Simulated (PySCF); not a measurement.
**Orbital picture of HAt**

r²SCAN at R = 1.705 Å; H cc-pVTZ, At cc-pVTZ-PP with ECP60; scalar-relativistic core potentials (PySCF 2.14). State: ¹Σ⁺ (singlet), closed shell. Only the outer orbitals are listed, counted within each symmetry, core potentials removing the inner ones.

```json
{"orbital": "4σ", "occ.": "2", "ε (eV)": "-20.05", "on H (%)": "5", "main shells (%)": "95 At s"}
{"orbital": "5σ", "occ.": "2", "ε (eV)": "-10.28", "on H (%)": "40", "main shells (%)": "55 At p, 40 H s"}
{"orbital": "3π", "occ.": "2", "ε (eV)": "-6.70", "on H (%)": "1", "main shells (%)": "99 At p"}
{"orbital": "3π", "occ.": "2", "ε (eV)": "-6.70", "on H (%)": "1", "main shells (%)": "99 At p"}
{"orbital": "6σ", "occ.": "0", "ε (eV)": "-1.61", "on H (%)": "53", "main shells (%)": "53 H s, 42 At p"}
{"orbital": "7σ", "occ.": "0", "ε (eV)": "3.11", "on H (%)": "4", "main shells (%)": "80 At s, 14 At d"}
{"orbital": "4π", "occ.": "0", "ε (eV)": "5.37", "on H (%)": "7", "main shells (%)": "93 At d"}
```

Question: Which are the highest filled and the lowest empty level, where do they sit, and how wide is the gap?

Answer: Highest filled 3π at -6.70 eV (in %: 99 At p); lowest empty 6σ at -1.61 eV (in %: 53 H s, 42 At p); the gap at r²SCAN is 5.09 eV.

- bond order (Mayer): 1.03
- ⟨S²⟩: 0.000
- charge on H (Mulliken, basis-dependent): 0.07
- charge on H (Löwdin, basis-dependent): -0.15
- dipole moment (positive dipole means H(−)At(+)): -0.14 D

Spin–orbit coupling is left out, which matters for elements this heavy, above all for dissociation energies.
